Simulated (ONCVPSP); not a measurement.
**Scattering properties, ONCV potential for tantalum**

- Element: Ta
- Generator: ONCVPSP 4.0.1
- Type: optimised norm-conserving Vanderbilt (ONCV)
- Functional: Wu-Cohen
- Relativity: scalar-relativistic
- Frozen core: [Kr] 4d10 4f14
- Valence charge: 13
- Reference configuration: 5s2 5p6 5d3 6s1.75 6p0.25
- Partial waves: 5s+6s: rc 2.00 bohr, ncon 4, nbas 8, qcut 5.7 1/bohr, 2 projectors; 5p+6p: rc 2.10 bohr, ncon 5, nbas 8, qcut 7.3 1/bohr, 2 projectors; 5d: rc 1.85 bohr, ncon 4, nbas 8, qcut 5.5 1/bohr, 2 projectors, debl 0.8 Ha; f scattering state at 0.23 Ha: rc 2.20 bohr, ncon 4, nbas 8, qcut 5.5 1/bohr, 2 projectors, debl 3.9 Ha
- Local potential: polynomial inside 1.35 bohr (lpopt 5, dvloc0 2 Ha)
- Core correction: polynomial model core, fcfact 0.65

The phase is arctan(r·R′/R) of the radial function R(r), unwrapped; energies in Ha, scanned from -4 to 5 Ha. A pole is an energy at which the radial function vanishes at the test radius. The pseudo phase is shifted by a multiple of π to meet the all-electron one at the reference energy, and phase errors are pseudo minus all-electron; the curves can meet again beyond the range given. Levels narrower than the energy grid can be missing from the lists of poles.

```
channel  radius (bohr)  reference energy (Ha)  poles, all-electron  poles, pseudo  unbroken range about the reference energy with phases within 0.05 rad  phase error 1 Ha above the reference energy (rad)
      s           2.03                  -0.21          -2.55, 3.66    -2.55, 3.38                                                              below 4.0                                             -0.002
      p           2.13                  -0.06          -1.21, 4.26    -1.21, 4.21                                                        the whole range                                             -0.001
      d           1.88                  -0.15                 1.28           1.28                                                              below 4.0                                             +0.000
      f           2.23                   0.23          -0.91, 2.73           2.67                                                            -0.8 to 4.6                                             -0.037
```

Phases in the p channel:

```csv
E (Ha),all-electron,pseudo
-3.98,1.337,1.337
-3.74,1.323,1.323
-3.50,1.307,1.307
-3.26,1.287,1.287
-3.02,1.262,1.262
-2.78,1.226,1.226
-2.54,1.174,1.174
-2.30,1.085,1.085
-2.06,0.892,0.892
-1.82,0.232,0.231
-1.58,-1.056,-1.056
-1.34,-1.472,-1.472
-1.10,-1.625,-1.625
-0.86,-1.716,-1.716
-0.62,-1.787,-1.787
-0.38,-1.856,-1.856
-0.14,-1.936,-1.936
0.10,-2.040,-2.040
0.34,-2.192,-2.193
0.58,-2.442,-2.443
0.82,-2.865,-2.865
1.06,-3.427,-3.428
1.30,-3.880,-3.881
1.54,-4.149,-4.150
1.78,-4.307,-4.308
2.02,-4.409,-4.410
2.26,-4.479,-4.479
2.50,-4.530,-4.531
2.74,-4.569,-4.571
2.98,-4.601,-4.603
3.22,-4.628,-4.630
3.46,-4.651,-4.653
3.70,-4.671,-4.673
3.94,-4.689,-4.692
4.18,-4.707,-4.710
4.42,-4.723,-4.727
4.66,-4.739,-4.745
4.90,-4.755,-4.763
```

Timing: the ONCVPSP run behind this needed 7.4 s (wall time) on one thread (processor not recorded).
